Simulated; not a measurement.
Pu+, configuration [Rn] 5f6 7s1. All-electron calculation, Dirac Kohn-Sham, BLYP, spin-unpolarised, spherical densities, finite nucleus; open shells are shared between the two j in proportion to 2j + 1; Fermi nuclear charge, rms radius 5.8948 fm. Program: a radial shooting solver on a logarithmic mesh with Libxc functionals.

Normalised radial functions P(r) = r R(r) (large component), r in bohr:

r           5d5/2
0.003076   0.0004
0.003609   0.0006
0.004235   0.0010
0.004931   0.0015
0.005786   0.0024
0.00679    0.0036
0.007968   0.0056
0.009351   0.0086
0.01097    0.0130
0.01288    0.0196
0.01511    0.0293
0.01773    0.0431
0.02065    0.0615
0.02423    0.0880
0.02843    0.1236
0.03336    0.1697
0.03915    0.2268
0.04595    0.2936
0.05392    0.3656
0.06327    0.4337
0.07425    0.4841
0.08644    0.4982
0.1014     0.4577
0.119      0.3436
0.1397     0.1507
0.1639    -0.1044
0.1924    -0.3785
0.2258    -0.6046
0.2649    -0.7073
0.3109    -0.6286
0.3619    -0.3726
0.4247     0.0461
0.4984     0.5248
0.5849     0.9453
0.6864     1.2056
0.8055     1.2581
0.9453     1.1243
1.109      0.8764
1.302      0.6000
1.515      0.3708
1.778      0.1955
2.087      0.0889
2.449      0.0343
2.874      0.0110
3.373      0.0029
3.958      0.0006
4.645      0.0001
5.451      0.0000
6.345      0.0000
7.446      0.0000
8.738      0.0000
10.25      0.0000
12.03      0.0000

5d5/2: eigenvalue -107.61 eV, 2 radial nodes at r = 0.154, 0.418 bohr, <r> = 0.856 bohr, 90 % of the charge inside 1.25 bohr.

Time and hardware: the calculation behind this took 0.16 s (wall time) on one thread (processor not recorded).
